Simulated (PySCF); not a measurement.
A structure optimised at B3LYP-D3(BJ)/def2-SVP, used in a PySCF frequency run:

```
Sb
C 1 2.1978
H 2 1.0982 1 111.07
H 2 1.0990 3 109.61 1 119.56
H 2 1.0990 3 109.61 4 120.88
Te 1 2.8158 2 91.68 3 52.07
H 6 1.6722 1 90.91 2 163.61
Te 1 2.8158 2 91.68 3 -52.07
H 8 1.6722 1 90.91 2 -163.61
```

### Question
Write its SMILES, formula and point group.

### Answer
[CH3][Sb]([TeH])[TeH], CH5SbTe2, Cs

### Question
What are its rotational constants (standard atomic weights)?

### Answer
1.4301, 0.37619, 0.32519 GHz
